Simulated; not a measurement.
Mg (SMILES [Mg+]), charge +1, doublet.

The program was given this input:
Input:
```yaml
crystal:
  periodic: [false, false, false]
  atoms:
    - {symbol: Mg, position_ang: [0.00000000, 0.00000000, 0.00000000]}
basis:
  gaussian:
    orbitals: aug-cc-pVDZ
hamiltonian:
  xc: r2scan
total_charge: 1
magnetization: {spin_polarized: true, initial_magnetization: 1}
accuracy: high
```

Question: What does this run give for the number of basis functions, total energy?

Answer: 
The number of basis functions comes out as 27 and the total energy is -199.7620 Eh.
